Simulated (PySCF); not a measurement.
Molecule: SMILES [GaH2][N]1CCCC1, C4H10GaN.

Geometry (Å), atoms numbered from 1 in this order:
```xyz
16

Ga    2.445    0.500    0.047
N     0.816   -0.274   -0.188
C    -0.151    0.058   -1.221
C    -1.416    0.505   -0.462
C    -1.252   -0.102    0.945
C     0.038   -0.932    0.845
H     3.013    1.370   -1.108
H     3.243    0.105    1.319
H     0.250    0.833   -1.884
H    -0.376   -0.833   -1.824
H    -2.317    0.145   -0.957
H    -1.467    1.592   -0.407
H    -2.103   -0.716    1.233
H    -1.129    0.688    1.687
H     0.602   -0.970    1.784
H    -0.204   -1.960    0.540
```

Frames of a GFN2-xTB Langevin trajectory at 300 K; GIAO PBE0/pcSseg-1 shieldings in PySCF 2.14.0 with density-fitted response routines, gas phase, non-relativistic; equivalent atoms averaged within each frame.

References, each an isolated molecule treated in the same way: ¹⁵N (σ = 267.73 ppm) against NH3; ¹³C (σ = 186.93 ppm) and ¹H (σ = 31.72 ppm) vs TMS. The references are static minima.

Problem. How do the shifts (ppm) fluctuate along the trajectory?

Solution. 
| time (fs) | N2 | C3/C6 | C4/C5 | H7/H8 | H9/H10/H15/H16 | H11/H12/H13/H14 |
| --- | --- | --- | --- | --- | --- | --- |
| optimised geometry | 152.7 | 57.7 | 29.1 | 5.46 | 3.60 | 1.67 |
| 250 | 142.0 | 60.5 | 29.2 | 5.98 | 4.25 | 2.08 |
| 425 | 141.3 | 55.8 | 38.2 | 6.02 | 4.01 | 2.56 |
| 625 | 158.0 | 56.9 | 33.8 | 6.14 | 3.43 | 2.55 |
| 800 | 131.9 | 60.5 | 25.1 | 5.83 | 4.26 | 1.56 |
| 1000 | 136.6 | 57.0 | 29.7 | 6.18 | 3.67 | 1.45 |
| mean of frames | 142.0 | 58.1 | 31.2 | 6.03 | 3.93 | 2.04 |
| standard deviation | 9.8 | 2.2 | 5.0 | 0.14 | 0.36 | 0.53 |

5 frames give an uncertainty of the mean of about the standard deviation over 2.2 at best, since frames this close in time may not be independent; classical motion lacks zero-point vibration, and the reference would need the same averaging.

Cost: 6 timed runs behind this (PBE0/pcSseg-1 NMR shielding; inputs of 16 atoms) took 24 to 74 s of wall time each (median 24 s), on one thread of Arm Neoverse V1 or Intel Xeon at 2.5 GHz. The hosts were shared, so the times are rough.
